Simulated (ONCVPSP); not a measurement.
Building the ONCV potential for rubidium (Rb) (PBE, scalar-relativistic).

The input file (ONCVPSP 4.0.1):

```
# ATOM AND REFERENCE CONFIGURATION
# atsym  z   nc   nv     iexc    psfile
  Rb 37.00    6    4        4      upf
#
#   n    l    f
    1    0    2.00
    2    0    2.00
    2    1    6.00
    3    0    2.00
    3    1    6.00
    3    2   10.00
    4    0    2.00
    4    1    6.00
    5    0    0.50
    5    1    0.50
#
# PSEUDOPOTENTIAL AND OPTIMIZATION
# lmax
    3
#
#   l,   rc,      ep,       ncon, nbas, qcut
    0    2.85    0.00    4    9    3.60
    1    3.25    0.00    4    9    5.20
    2    2.55    0.11    4    7    3.20
    3    2.75    0.27    3    6    3.90
#
# LOCAL POTENTIAL
# lloc, lpopt,  rc(5),   dvloc0
    4    5    2.30    6.00
#
# VANDERBILT-KLEINMAN-BYLANDER PROJECTORs
# l, nproj, debl
    0    2    2.00
    1    2    1.90
    2    2    2.70
    3    2    3.00
#
# MODEL CORE CHARGE
# icmod, fcfact, rcfact
    3    3.00    1.70
#
# LOG DERIVATIVE ANALYSIS
# epsh1, epsh2, depsh
   -3.00    5.00    0.02
#
# OUTPUT GRID
# rlmax, drl
    6.00    0.01
#
# TEST CONFIGURATIONS
# ncnf
    4
# nvcnf
#   n    l    f
    4
    4    0    2.00
    4    1    6.00
    5    0    1.00
    5    1    0.00
#
    4
    4    0    2.00
    4    1    6.00
    5    0    0.00
    5    1    0.00
#
    4
    4    0    2.00
    4    1    6.00
    5    0    0.50
    5    1    0.00
#
    4
    4    0    2.00
    4    1    5.00
    5    0    1.00
    5    1    0.00
#
```

Command:

```bash
oncvpsp.x < Rb.dat > Rb.out
```

The program printed (shortened: citation, most of the input echo, consistency checks and plot data are left out):

```
ONCVPSP  (Optimized Norm-Conservinng Vanderbilt PSeudopotential)
scalar-relativistic version 4.0.1

#   n    l    f        energy (Ha)
    1    0    2.00    -5.5250997E+02
    2    0    2.00    -7.3828698E+01
    2    1    6.00    -6.5450093E+01
    3    0    2.00    -1.0978703E+01
    3    1    6.00    -8.2913868E+00
    3    2   10.00    -3.8479347E+00
    4    0    2.00    -1.1992027E+00
    4    1    6.00    -6.1329257E-01
    5    0    0.50    -9.5280935E-02
    5    1    0.50    -3.9442964E-02

Reference configufation results
  iterations    25
  all-electron total energy (Ha)   -2.98116887D+03

Begin loop to  construct optimized pseudo wave functions
and semi-local pseudopoentials for all angular momenta

Calculating optimized projector #   1

 for l=   0

    Fraction of norm inside rc  0.984536
    Optimizing pswf for qcut=   3.60 a_B^-1,  ecut=   6.48 Ha
    Residual kinetic energy error=  8.34D-07 Ha

    Energy error per electron        Cutoff
         Ha          eV             Ha
         0.01000     0.27211        2.50
         0.00100     0.02721        3.50
         0.00010     0.00272        4.39
         0.00001     0.00027        5.19

Calculating optimized projector #   2

 for l=   0

    Fraction of norm inside rc  0.082249
    Optimizing pswf for qcut=   3.60 a_B^-1,  ecut=   6.48 Ha
    Residual kinetic energy error=  1.01D-05 Ha

    Energy error per electron        Cutoff
         Ha          eV             Ha
         0.01000     0.27211        1.61
         0.00100     0.02721        2.53
         0.00010     0.00272        3.53
         0.00001     0.00027        6.76

Calculating optimized projector #   1

 for l=   1

    Fraction of norm inside rc  0.971152
    Optimizing pswf for qcut=   5.20 a_B^-1,  ecut=  13.50 Ha
    Residual kinetic energy error=  1.88D-09 Ha

    Energy error per electron        Cutoff
         Ha          eV             Ha
         0.01000     0.27211        4.95
         0.00100     0.02721        6.74
         0.00010     0.00272        8.35
         0.00001     0.00027        9.75

Calculating optimized projector #   2

 for l=   1

    Fraction of norm inside rc  0.031588
    Optimizing pswf for qcut=   5.20 a_B^-1,  ecut=  13.50 Ha
    Residual kinetic energy error=  6.89D-09 Ha

    Energy error per electron        Cutoff
         Ha          eV             Ha
         0.01000     0.27211        2.33
         0.00100     0.02721        4.42
         0.00010     0.00272        6.21
         0.00001     0.00027        7.50

   Wellstate for l =  2  n =  4
     eigenvalue =   0.1100
     asymptotic potential =   0.6100
     half-point radius =  4.2715

   Wellstate for l =  2  n =  7
     eigenvalue =   2.8100
     asymptotic potential =   3.3100
     half-point radius =  4.8008

Calculating optimized projector #   1

 for l=   2

    Fraction of norm inside rc  0.532709
    Optimizing pswf for qcut=   3.20 a_B^-1,  ecut=   5.11 Ha
    Residual kinetic energy error=  1.02D-02 Ha

    Energy error per electron        Cutoff
         Ha          eV             Ha
         0.01000     0.27211        5.14
         0.00100     0.02721       18.26
         0.00010     0.00272       25.36
         0.00001     0.00027       30.79

Calculating optimized projector #   2

 for l=   2

    Fraction of norm inside rc  0.180865
    Optimizing pswf for qcut=   3.20 a_B^-1,  ecut=   5.11 Ha
    Residual kinetic energy error=  2.32D-01 Ha

    Energy error per electron        Cutoff
         Ha          eV             Ha
         0.01000     0.27211        8.62
         0.00100     0.02721       25.12
         0.00010     0.00272       33.45
         0.00001     0.00027       38.00

   Wellstate for l =  3  n =  4
     eigenvalue =   0.2700
     asymptotic potential =   0.7700
     half-point radius =  8.2828

   Wellstate for l =  3  n =  7
     eigenvalue =   3.2700
     asymptotic potential =   3.7700
     half-point radius =  4.9222

Calculating optimized projector #   1

 for l=   3

    Fraction of norm inside rc  0.029504
    Optimizing pswf for qcut=   3.90 a_B^-1,  ecut=   7.60 Ha
    Residual kinetic energy error=  9.41D-06 Ha

    Energy error per electron        Cutoff
         Ha          eV             Ha
         0.01000     0.27211        1.19
         0.00100     0.02721        3.45
         0.00010     0.00272        5.84
         0.00001     0.00027        7.62

Calculating optimized projector #   2

 for l=   3

    Fraction of norm inside rc  0.232294
    Optimizing pswf for qcut=   3.90 a_B^-1,  ecut=   7.60 Ha
    Residual kinetic energy error=  1.11D-01 Ha

    Energy error per electron        Cutoff
         Ha          eV             Ha
         0.01000     0.27211       20.77
         0.00100     0.02721       30.71
         0.00010     0.00272       57.22

Construct Vanderbilt / Kleinmman-Bylander projectors

B matrix Hermiticity error, ll=   0
   1   2    4.4093E-05

  Orthonormal projector coefficients -4.4854E+00 -1.7930E+00

B matrix Hermiticity error, ll=   1
   1   2    1.2079E-05

  Orthonormal projector coefficients -4.7729E+00 -1.4078E+00

B matrix Hermiticity error, ll=   2
   1   2    7.2156E-05

  Orthonormal projector coefficients -4.8262E+00 -1.9609E+00

B matrix Hermiticity error, ll=   3
   1   2   -4.3237E-06

  Orthonormal projector coefficients -4.6648E+00 -9.0079E-01

Model core correction analysis
  based on d2Exc/dn_idn_j

d2excae - all-electron derivatives

   -3.125200D-02   -2.656910D-02   -1.778006D-03   -6.919250D-04
   -2.656922D-02   -2.572820D-02   -3.089551D-03   -8.140293D-04
   -1.777286D-03   -3.086162D-03   -3.206729D-02   -2.466659D-02
   -6.916594D-04   -8.122653D-04   -2.455569D-02   -3.304908D-02

d2excps - pseudofunction derivatives with no core correction

   -4.247245D-02   -2.853723D-02   -2.593661D-03   -8.091444D-04
   -2.853782D-02   -2.751094D-02   -3.230197D-03   -8.828251D-04
   -2.593764D-03   -3.226826D-03   -3.211490D-02   -2.467157D-02
   -8.089102D-04   -8.810684D-04   -2.456067D-02   -3.305153D-02

rms 2nd derivative error    2.939349E-03

rmatch, rhocmatch    0.9867    4.1211

Teter function model core charge with specified parameters

d2excps - pseudofunction derivatives with core correction

   -2.663279D-02   -2.136622D-02   -1.739295D-03   -5.696095D-04
   -2.136598D-02   -2.296968D-02   -2.904595D-03   -7.405392D-04
   -1.738558D-03   -2.901199D-03   -3.204925D-02   -2.465687D-02
   -5.693199D-04   -7.387716D-04   -2.454595D-02   -3.304536D-02

rms 2nd derivative error    2.280389E-03

Pseudoatom total energy  -24.785466

Diagnostic tests using Vanderbilt-Kleinman-Bylander pseudopotentials
  1 or more projectors used as specified by nproj input data

   l    rcore       rmatch      e in        delta e   norm test  slope test

   0   2.8617307   2.9486190  -1.1992027   0.0000002   1.0001005   1.0000916
   0   2.8617307   2.9486190  -0.0952809   0.0000002   1.0000072   1.0000056

   1   3.2642569   3.3633668  -0.6132926   0.0000000   1.0000621   1.0000599
   1   3.2642569   3.3633668  -0.0394430   0.0000002   1.0000070   1.0000060

   2   2.5542719   2.6318251   0.1100000   0.0000007   1.0000287   1.0000287
   2   2.5542719   2.6318251   2.8100000   0.0000292   1.0000742   1.0000742

   3   2.7608377   2.8446627   0.2700000  -0.0000443   0.9999715   0.9999715
   3   2.7608377   2.8446627   3.2700000  -0.0005080   0.9999452   0.9999452

 Testing for bound ghosts
   n   l    E NL Schr. Eq   E Basis Diag.   E Cutoff

   1   0       -1.199202       -1.199185     42.94
   2   0       -0.095281       -0.078840     42.94

   2   1       -0.613293       -0.613255     37.29
   3   1       -0.039443       -0.013126     37.29

   3   2       -0.011820        0.030282     39.44

 Testing for highly-localized positive-energy ghosts
       l    <radius>/rc     E Basis Diag.   E Cutoff

Test configuration 0

   n   l     f        eae           eps        diff
   1   0  2.0000 -552.50996846
   2   0  2.0000  -73.82869807
   2   1  6.0000  -65.45009256
   3   0  2.0000  -10.97870306
   3   1  6.0000   -8.29138681
   3   2 10.0000   -3.84793467
   4   0  2.0000   -1.19920268   -1.19920249    1.83D-07
   4   1  6.0000   -0.61329257   -0.61329257    0.00D+00
   5   0  0.5000   -0.09528094   -0.09528076    1.78D-07
   5   1  0.5000   -0.03944296   -0.03944281    1.53D-07

    Total energies and differences
      AE_ref= -2.98116887D+03  AE_tst= -2.98116887D+03  dif=  0.00D+00
      PS_ref= -2.47854664D+01  PS_tst= -2.47854664D+01  dif= -1.47D-09
      PSP excitation error=  1.47D-09

Test configuration 1

   n   l     f        eae           eps        diff
   1   0  2.0000 -552.48263653
   2   0  2.0000  -73.80135132
   2   1  6.0000  -65.42276314
   3   0  2.0000  -10.95133622
   3   1  6.0000   -8.26402806
   3   2 10.0000   -3.82058588
   4   0  2.0000   -1.17206890   -1.17185733    2.12D-04
   4   1  6.0000   -0.58667428   -0.58667075    3.53D-06
   5   0  1.0000   -0.08200647   -0.08199742    9.05D-06

    Total energies and differences
      AE_ref= -2.98116887D+03  AE_tst= -2.98119643D+03  dif= -2.76D-02
      PS_ref= -2.47854664D+01  PS_tst= -2.48130281D+01  dif= -2.76D-02
      PSP excitation error= -3.52D-06

Test configuration 2

   n   l     f        eae           eps        diff
   1   0  2.0000 -552.69541296
   2   0  2.0000  -74.01395381
   2   1  6.0000  -65.63535569
   3   0  2.0000  -11.16379316
   3   1  6.0000   -8.47646182
   3   2 10.0000   -4.03298005
   4   0  2.0000   -1.38291274   -1.38327777   -3.65D-04
   4   1  6.0000   -0.79564317   -0.79568251   -3.93D-05

    Total energies and differences
      AE_ref= -2.98116887D+03  AE_tst= -2.98104379D+03  dif=  1.25D-01
      PS_ref= -2.47854664D+01  PS_tst= -2.46603776D+01  dif=  1.25D-01
      PSP excitation error= -1.48D-05

Test configuration 3

   n   l     f        eae           eps        diff
   1   0  2.0000 -552.58119750
   2   0  2.0000  -73.89984079
   2   1  6.0000  -65.52125044
   3   0  2.0000  -11.04976564
   3   1  6.0000   -8.36244902
   3   2 10.0000   -3.91899164
   4   0  2.0000   -1.26989415   -1.26988051    1.36D-05
   4   1  6.0000   -0.68387366   -0.68387182    1.84D-06
   5   0  0.5000   -0.15144507   -0.15144250    2.57D-06

    Total energies and differences
      AE_ref= -2.98116887D+03  AE_tst= -2.98113843D+03  dif=  3.04D-02
      PS_ref= -2.47854664D+01  PS_tst= -2.47550271D+01  dif=  3.04D-02
      PSP excitation error= -2.45D-06

Test configuration 4

   n   l     f        eae           eps        diff
   1   0  2.0000 -552.95709456
   2   0  2.0000  -74.26964827
   2   1  6.0000  -65.89190292
   3   0  2.0000  -11.41407606
   3   1  6.0000   -8.72663289
   3   2 10.0000   -4.28259674
   4   0  2.0000   -1.58551016   -1.59034831   -4.84D-03
   4   1  5.0000   -0.97796556   -0.97892723   -9.62D-04
   5   0  1.0000   -0.29663479   -0.29667808   -4.33D-05

    Total energies and differences
      AE_ref= -2.98116887D+03  AE_tst= -2.98041955D+03  dif=  7.49D-01
      PS_ref= -2.47854664D+01  PS_tst= -2.40355593D+01  dif=  7.50D-01
      PSP excitation error= -5.89D-04
```

The run took about 4.1 s on one core of a shared server CPU.
